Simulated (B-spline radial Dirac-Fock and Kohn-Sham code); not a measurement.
Method: relaxed Dirac-Fock hole states (ΔSCF) with Breit and QED corrections and a finite nucleus. Computed with a radial B-spline solver. Free atoms and ions in their tabulated ground configurations, energies from the vacuum level.

**Question.** Order these levels by binding energy, lowest first.
A. Cu³⁺ 2p1/2
B. Tb⁴⁺ 3p3/2
C. Xe³⁺ 3d3/2
D. Th 4s
E. Hg²⁺ 4s
F. Er³⁺ 3p3/2

**Answer.** C (725.3 eV), E (836.3 eV), A (1013.5 eV), D (1344.9 eV), B (1677.0 eV), F (1852.9 eV).

**Question.** Order these levels by binding energy, lowest first.
A. Lu 6s
B. Lr 7p
C. Sn 5p
D. Cd 5s
E. Hf 5d
F. Pu 5f

**Answer.** B (3.74 eV), F (4.10 eV), E (5.44 eV), A (5.74 eV), C (6.37 eV), D (7.34 eV).
